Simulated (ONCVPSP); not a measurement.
## francium: one change to an ONCV potential, before and after

francium, optimised norm-conserving Vanderbilt (ONCV), made with ONCVPSP 4.0.1 (PBEsol, scalar-relativistic). Core [Xe] 4f14 5d10, reference 6s2 6p6 7s1. Waves: 6s+7s: rc 3.40 bohr, ncon 4, nbas 8, qcut 4 1/bohr, 3 projectors, debl 1.1 Ha; 6p: rc 3.05 bohr, ncon 4, nbas 9, qcut 4.9 1/bohr, 2 projectors, debl 3.8 Ha; d scattering state at 0.12 Ha: rc 3.40 bohr, ncon 4, nbas 8, qcut 2.6 1/bohr, 2 projectors, debl 3.7 Ha. Local part: polynomial inside 2.20 bohr (lpopt 5, dvloc0 2 Ha). Core correction: polynomial model core, fcfact 0.3.

In the d channel the program set the typed energies aside and used 0.050, 3.750 Ha.

Change: local potential polynomial inside 2.20 bohr (lpopt 5, dvloc0 2.5 Ha).

Cutoffs: the cutoffs (Ha) at which the residual kinetic energy of the hardest occupied pseudo-wave falls to 1 and 0.1 mHa per electron; they do not see the model core or the augmentation charge, which bear on the density cutoff. Errors are all-electron minus pseudo energies relative to the spin-unpolarised reference configuration.

Problem. What does the change do?

Solution. The potential gets neither clearly harder nor softer (6.0 Ha and 8.1 Ha → 6.0 Ha and 8.1 Ha); of the 4 tests that both files solve, the error grows in 1 and shrinks in 2 by more than 15 % and 0.3 meV (median size 1.2 → 4.5 meV); neither file shows a bound ghost.

```tsv
quantity	base	changed
cutoff, loose	6.0 Ha	6.0 Ha
cutoff, tight	8.1 Ha	8.1 Ha
bound ghosts	none	none
GHOST(+) flags under 300 eV	s at 73.7 eV, d at 286.3 eV	p at 165.4 eV, d at 291.4 eV
error for 6s2 6p6 7s0, meV [ΔE 3.97 eV]	-0.9	-0.5
error for 6s2 6p6 7s0.5, meV [ΔE 1.52 eV]	-0.2	-0.2
error for 6s2 6p6 7s0 7p1, meV [ΔE 1.59 eV]	+1.4	+30
error for 6s2 6p5 7s1, meV [ΔE 16.32 eV]	-22	-8.5
s: phases at 3.45 bohr within 0.05 rad from the reference energy up to (Ha; the scan ends near 5)	2.1	2.3
p: phases at 3.09 bohr within 0.05 rad from the reference energy up to (Ha; the scan ends near 5)	0.7	0.2
d: phases at 3.45 bohr within 0.05 rad from the reference energy up to (Ha; the scan ends near 5)	0.4	0.4
rms error of d²Exc/dni dnj with the model core, mHa	1.36	1.36
```

Base: The cutoffs count occupied waves only; projector 2 of the d channel, the hardest unoccupied one, needs 33 Ha at the loose tolerance. Changed file: The cutoffs count occupied waves only; projector 2 of the d channel, the hardest unoccupied one, needs 33 Ha at the loose tolerance.

Timing: of two timed runs behind this, the shorter needed 5.7 s of wall time and the longer 5.8 s, on one thread (processor not recorded).
